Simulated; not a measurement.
Values are calculated unless marked as measured or tabulated.
All-electron atom: Es43+ in [Kr] 4d10 4f10. Code: a radial shooting solver on a logarithmic mesh with Libxc functionals. Model: Dirac Kohn-Sham, PBE, spin-unpolarised, spherical densities, point nucleus; open shells are shared between the two j in proportion to 2j + 1.

X-ray form factor f0, the Fourier transform of the density (f0(0) = 56):

| sin(theta)/lambda (1/angstrom) | f0 (electrons) |
|---|---|
| 0.05 | 55.942 |
| 0.1 | 55.769 |
| 0.15 | 55.483 |
| 0.2 | 55.086 |
| 0.25 | 54.582 |
| 0.3 | 53.974 |
| 0.4 | 52.472 |
| 0.5 | 50.631 |
| 0.6 | 48.510 |
| 0.8 | 43.693 |
| 1 | 38.549 |
| 1.25 | 32.362 |
| 1.5 | 27.014 |
| 2 | 19.627 |

Timing: the calculation behind this took 0.14 s of wall time on one thread (processor not recorded).
